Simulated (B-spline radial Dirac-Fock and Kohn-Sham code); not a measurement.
# Core and valence levels of U⁺

System: U⁺, [Rn] 5f3 7s2; nuclear rms radius 5.8571 fm (A = 238).

The computed values come from a radial finite-basis atomic code: Dirac-Fock ΔSCF + Breit + QED. No correlation. Energies are counted from the vacuum level.

All terms are in eV, carry their sign (relaxation lowers the binding energy) and add up to the binding energy; ⟨r⟩ is the mean radius of the orbital in the initial state.

```tsv
subshell	−ε (Koopmans)	relaxation	Breit	self-energy	vacuum polarisation	binding energy	⟨r⟩ (bohr)
1s	116447.4	-105.26	-479.79	-341.22	85.14	115606.3	0.014
2s	21943.5	-63.32	-59.43	-55.72	13.39	21778.4	0.057
2p1/2	21133.6	-69.15	-98.38	-4.83	1.55	20962.8	0.046
2p3/2	17302.2	-63.08	-52.56	-5.08	-0.41	17181.1	0.056
3s	5629.4	-36.18	-11.69	-13.07	3.13	5571.6	0.147
3p1/2	5261.9	-37.78	-19.79	-1.45	0.40	5203.3	0.138
3p3/2	4370.0	-34.43	-9.81	-1.33	-0.13	4324.3	0.157
3d3/2	3790.3	-38.14	-8.62	0.86	-0.14	3744.2	0.135
3d5/2	3610.7	-37.04	-5.65	0.40	-0.14	3568.2	0.141
4s	1485.6	-17.12	-2.62	-3.45	0.83	1463.2	0.320
4p1/2	1318.8	-17.29	-4.58	-0.30	0.10	1296.7	0.318
4p3/2	1083.3	-15.53	-1.91	-0.27	-0.05	1065.6	0.353
4d3/2	816.4	-15.80	-1.38	0.27	-0.05	799.5	0.351
4d5/2	772.8	-15.28	-0.67	0.16	-0.05	757.0	0.361
4f5/2	421.1	-16.07	0.06	0.24	-0.04	405.3	0.351
4f7/2	409.9	-15.79	0.37	0.20	-0.04	394.6	0.357
5s	350.1	-7.22	-0.54	-0.82	0.20	341.7	0.672
5p1/2	282.9	-6.95	-0.93	-0.03	0.01	275.0	0.700
5p3/2	227.6	-6.09	-0.30	-0.02	-0.02	221.1	0.775
5d3/2	125.8	-5.32	-0.12	0.09	-0.02	120.4	0.870
5d5/2	117.4	-5.07	0.01	0.07	-0.02	112.3	0.898
5f	16.43	-2.51	0.11	0.05	-0.01	14.07	1.434
6s	65.63	-1.91	-0.09	-0.15	0.04	63.52	1.492
6p1/2	43.78	-1.72	-0.14	0.01	0.00	41.92	1.654
6p3/2	33.92	-1.31	-0.03	0.01	-0.01	32.58	1.879
7s	11.37	-0.15	-0.01	-0.02	0.00	11.20	3.874
```

For the deepest level, K (1s), the Breit terms make up -0.415 % of the binding energy, QED -0.222 % and orbital relaxation -0.091 %.

Spin-orbit splittings: 2p 3781.8 eV, 3p 879.0 eV, 3d 176.0 eV, 4p 231.1 eV, 4d 42.50 eV, 4f 10.67 eV, 5p 53.90 eV, 5d 8.06 eV.
